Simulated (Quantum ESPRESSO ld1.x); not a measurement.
The numbers below are computed, except where a source is named.
Species: the astatine ion At11+. Configuration: [Xe] 4f14 5d4 6s2 (not the ground configuration). Level of theory: scalar-relativistic Kohn-Sham, LDA (Slater exchange, Perdew-Zunger correlation), spin-unpolarised, spherical densities, point nucleus (ld1.x of Quantum ESPRESSO 7.5).

Normalised radial functions P(r) = r R(r), r in bohr:

```
   r/bohr * 4p, o 4d, + 4f (the largest magnitude, 1.88, reaches the edge; | marks zero, & curves that meet)
 0.002124                             &
  0.00281                             &*
 0.003748                             &*
 0.004959                             &*
 0.006613                             & *
  0.00875                             &  *
  0.01167                             &    *
  0.01557                             +o     *
   0.0206                             +o       *
  0.02747                             +  o       *
  0.03635                             +    o     *
  0.04848                             |+      &
  0.06414                             |*+         o
  0.08555                     *       |   +          o
   0.1132              *              |      +      o
    0.151                *            |       o   +
   0.1998                        o    *                +
   0.2664          o                  |                 *   +
   0.3525    o                        |                      +   *
   0.4702       o                     |                  +  *
   0.6221                o            |          * +
   0.8297                        o    |  *  +
    1.098                            o|*+
    1.464                             &+
    1.937                             &
    2.584                             &
    3.419                             &
     4.56                             &
```

4p: eigenvalue -952.99 eV, 2 radial nodes at r = 0.0671, 0.199 bohr, <r> = 0.388 bohr, 90 % of the charge inside 0.561 bohr. 4d: eigenvalue -684.50 eV, 1 radial node at r = 0.182 bohr, <r> = 0.405 bohr, 90 % of the charge inside 0.602 bohr. 4f: eigenvalue -390.42 eV, 0 radial nodes, <r> = 0.414 bohr, 90 % of the charge inside 0.650 bohr.

The run behind this needed 0.73 s (wall time) on one thread (processor not recorded).
